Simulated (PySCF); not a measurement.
# TDDFT excited states: C6H8AsCu

Species: Cu(AsH3)Ph, C6H8AsCu (singlet state).
SMILES: `[AsH3]->[Cu][c]1ccccc1`

Computed, not measured: TDDFT B3LYP/def2-SVPD, vertical, gas phase, core orbitals frozen in the response (PySCF 2.14.0, density-fitted response routines). Isolated species at its PBE0-D3(BJ)/def2-SVP geometry, gas phase. The B3LYP/def2-SVPD calculation is non-relativistic and has no spin–orbit coupling, an omission that weighs most on arsenic.

```
state  E (eV)  E (hartree)       f  main configurations (H = HOMO, L = LUMO)
   S1    3.85       0.1415   0.012                               H→L+1 (98%)
   S2    3.87       0.1421   0.019                                 H→L (98%)
   S3    4.13       0.1518  0.0000                             H-1→L+1 (97%)
   S4    4.16       0.1528  0.0003                  H→L+2 (55%), H-1→L (41%)
   S5    4.35       0.1597   0.237                  H-1→L (56%), H→L+2 (40%)
   S6    4.40       0.1616  0.0019                             H-1→L+2 (97%)
   S7    4.49       0.1651  0.0018                               H-2→L (96%)
   S8    4.51       0.1658  0.0001                             H-2→L+1 (99%)
   S9    4.73       0.1739  0.0000                             H-2→L+2 (99%)
  S10    5.02       0.1843  0.0000                H-3→L+1 (60%), H-4→L (36%)
  S11    5.02       0.1846  0.0002                H-4→L+1 (52%), H-3→L (44%)
  S12    5.11       0.1877  0.0003   H-3→L (35%), H→L+3 (33%), H-4→L+1 (30%)
  S13    5.14       0.1890  0.0002   H→L+4 (70%), H-4→L (17%), H-3→L+1 (11%)
  S14    5.15       0.1892  0.0008   H-4→L (41%), H→L+4 (28%), H-3→L+1 (26%)
```

Triplets (Tamm–Dancoff): T1 3.54 eV, H→L (96%); T2 3.57 eV, H→L+1 (96%); T3 3.80 eV, H-1→L (68%), H-1→L+3 (17%), H-2→L+4 (9%); T4 3.89 eV, H→L+2 (94%).

The lowest singlet lies at 3.85 eV (322 nm, ultraviolet) and is weak; its leading configuration is HOMO→LUMO+1 (98%). The strongest level in the table is S5 at 4.35 eV (285 nm, f = 0.237). S10/S11 and S13/S14 lie within about 0.01 eV of each other in each set. For S1 the Löwdin share of copper is 38% in HOMO and 26% in LUMO+1; for S5 the Löwdin share of copper is at most 12% in HOMO-1 and 24% in LUMO. The listed states span 1.30 eV, and the widest gap between neighbours is 0.28 eV (S9 to S10). Orbital energies (eV): HOMO-3 -7.53, HOMO-2 -6.22, HOMO-1 -5.99, HOMO -5.87, LUMO -1.15, LUMO+1 -1.13, LUMO+2 -0.95. Of the 14 states listed, 3 reach f = 0.01 and 8 stay under 0.0005. No computed singlet lies in the visible range (380 to 750 nm); the lowest, at 322 nm, stands 0.59 eV above its violet end (3.26 eV). Orbitals of the list HOMO-3 to LUMO+2 that lie within 0.01 eV of each other are written together with a slash and their weights summed (≥ marks a lower bound); for degenerate orbitals outside that list single weights are arbitrary. The window holds the lowest 15 singlets. The highest level found (5.19 eV, f 0.0000 so far) is left out, since the window may have cut off a degenerate partner.

The TDDFT B3LYP/def2-SVPD run behind this (16 atoms in its input) needed 2 min of wall time on one thread of Arm Neoverse V1, with a peak memory of 1.3 GiB. The host was shared, so the time is rough.
